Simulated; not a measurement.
All-electron atom: Ti IV in [Ar] 3d1 (the NIST ground configuration).

Calculated with a radial shooting solver on a logarithmic mesh with Libxc functionals: scalar-relativistic Kohn-Sham, PBE, spin-unpolarised, spherical densities, point nucleus.

Energy parts (hartree):
part                       energy
total                  -851.80538
kinetic                 859.05089
electron-nucleus      -2002.07110
Hartree                 332.30231
exchange-correlation    -41.08748

Orbitals (lengths in bohr, moments of r in powers of bohr; r(90%) holds 90 % of the orbital's charge):
orbital  occ.  eigenvalue (hartree)  r(90%)
1s          2             -180.1599   0.124
2s          2             -20.98142   0.505
2p          6             -17.57409   0.477
3s          2              -3.49279    1.48
3p          6              -2.60633    1.62
3d          1              -1.27487    2.09

The highest occupied level is 3d at -34.691 eV. The density falls to 0.001 e/bohr^3 at r = 2.78 bohr. For comparison, the ionisation energy in NIST's Atomic Spectra Database is 43.267 eV (measured). In exact Kohn-Sham theory the highest level is minus the ionisation energy, but local and semilocal functionals leave it too shallow, through self-interaction and a potential that decays too fast; potentials with the right tail come closer.

Beside tabulated values, note that spin-unpolarised runs miss the spin-polarisation part of the exchange energy of open shells.

Cost: the run behind this took 0.06 s of wall time on one thread (processor not recorded).
